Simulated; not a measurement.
At, configuration [Xe] 4f14 5d9.5 6s2 6p5.5 (fractional occupations, a model configuration).

All-electron calculation, Dirac Kohn-Sham, PBE, spin-unpolarised, spherical densities, point nucleus; open shells fill j = l - 1/2 first. Program: a radial shooting solver on a logarithmic mesh with Libxc functionals.

Energy parts (eV):
| part | energy |
|---|---|
| total | -623877.46 |
| kinetic | 736929.55 |
| electron-nucleus | -1587620.73 |
| Hartree | 238121.14 |
| exchange-correlation | -11307.42 |

Orbitals (lengths in bohr, moments of r in powers of bohr; r(90%) holds 90 % of the orbital's charge):
| orbital | occ. | eigenvalue (eV) | <r^2> | r(90%) | <r> | small-component weight |
|---|---|---|---|---|---|---|
| 1s1/2 | 2 | -95761.30 | 0.0003248 | 0.0281 | 0.01528 | 1.06e-01 |
| 2s1/2 | 2 | -17345.87 | 0.004850 | 0.100 | 0.06355 | 2.47e-02 |
| 2p1/2 | 2 | -16677.42 | 0.003395 | 0.0872 | 0.05196 | 2.48e-02 |
| 2p3/2 | 4 | -14076.67 | 0.004571 | 0.0995 | 0.06126 | 2.15e-02 |
| 3s1/2 | 2 | -4233.627 | 0.03139 | 0.244 | 0.1652 | 8.35e-03 |
| 3p1/2 | 2 | -3931.702 | 0.02843 | 0.235 | 0.1559 | 8.30e-03 |
| 3p3/2 | 4 | -3345.374 | 0.03470 | 0.259 | 0.1728 | 7.36e-03 |
| 3d3/2 | 4 | -2855.515 | 0.02633 | 0.233 | 0.1498 | 7.25e-03 |
| 3d5/2 | 6 | -2732.272 | 0.02801 | 0.239 | 0.1548 | 7.00e-03 |
| 4s1/2 | 2 | -999.2264 | 0.1489 | 0.520 | 0.3630 | 2.92e-03 |
| 4p1/2 | 2 | -866.8793 | 0.1503 | 0.527 | 0.3632 | 2.82e-03 |
| 4p3/2 | 4 | -720.4516 | 0.1802 | 0.576 | 0.3983 | 2.46e-03 |
| 4d3/2 | 4 | -506.4299 | 0.1847 | 0.595 | 0.4000 | 2.26e-03 |
| 4d5/2 | 6 | -479.1345 | 0.1947 | 0.610 | 0.4110 | 2.17e-03 |
| 4f5/2 | 6 | -200.2618 | 0.2043 | 0.653 | 0.4148 | 1.81e-03 |
| 4f7/2 | 8 | -193.7660 | 0.2100 | 0.662 | 0.4207 | 1.78e-03 |
| 5s1/2 | 2 | -188.4703 | 0.6955 | 1.12 | 0.7883 | 8.38e-04 |
| 5p1/2 | 2 | -141.1674 | 0.7812 | 1.19 | 0.8333 | 7.49e-04 |
| 5p3/2 | 4 | -111.2003 | 0.9483 | 1.32 | 0.9181 | 6.33e-04 |
| 5d3/2 | 4 | -43.8563 | 1.373 | 1.62 | 1.094 | 4.48e-04 |
| 5d5/2 | 5.5 | -39.8736 | 1.467 | 1.68 | 1.131 | 4.22e-04 |
| 6s1/2 | 2 | -20.0872 | 4.208 | 2.80 | 1.933 | 1.55e-04 |
| 6p1/2 | 2 | -9.4130 | 6.200 | 3.46 | 2.327 | 1.05e-04 |
| 6p3/2 | 3.5 | -6.2671 | 8.367 | 4.05 | 2.695 | 7.69e-05 |

The highest occupied level is 6p3/2 at -6.267 eV. The density falls to 0.001 e/bohr^3 at r = 4.64 bohr. Summed over all electrons, <r^2> = 77.11 bohr^2, which gives a Langevin (diamagnetic) susceptibility term of -61.1 x 10^-6 cm^3/mol.

Run time: the calculation behind this needed 0.32 s (wall time) on one thread (processor not recorded).
